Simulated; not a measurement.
input.yaml

```yaml
crystal:
  periodic: [false, false, false]
  atoms:
    - { symbol: Al, position_ang: [0.0, 0.0, 0.0] }
    - { symbol: F, position_ang: [0.0, 0.0, 2.04] }
    - { symbol: O, position_ang: [1.5415, 0.0, -0.89] }
    - { symbol: Si, position_ang: [2.3874, -1.376, -1.352] }
    - { symbol: H, position_ang: [1.4599, -2.3514, -1.9176] }
    - { symbol: H, position_ang: [3.3882, -1.0195, -2.3535] }
    - { symbol: H, position_ang: [3.0504, -1.9546, -0.187] }
    - { symbol: Cl, position_ang: [-1.9312, 0.0, -1.115] }
    - { symbol: O, position_ang: [-0.2602, 1.9567, 0.6559] }
    - { symbol: H, position_ang: [-1.1988, 2.262, 0.4419] }
    - { symbol: H, position_ang: [-0.1574, 1.184, 1.752] }
basis:
  gaussian: { orbitals: def2-SVP }
hamiltonian:
  xc: b3lyp
relax:
  f_tol: 0.15
  max_steps: 25
  restrain:
    - { distance: [0, 8], at: 2.98, k: 30.0 }
    - { distance: [10, 1], at: 2.12, k: 30.0 }
    - { distance: [0, 1], at: 1.69, k: 30.0 }
    - { distance: [10, 8], at: 1.01, k: 30.0 }
output:
  orbitals: {}
```

Command:

```bash
$ dft run input.yaml --threads 4 --pin off --max-ram 5120MiB --backend cpu --events-out ev --progress --plain --runs-dir out
```

Hardware: 4 threads of Intel(R) Xeon(R) Platinum 8259CL CPU @ 2.50GHz (Skylake/Cascade Lake), with other jobs on the host.

Task: Roughly how long does this run take, and how much memory?

Result: 60 s, with a peak of 0.33 GiB, for 15 ionic steps.
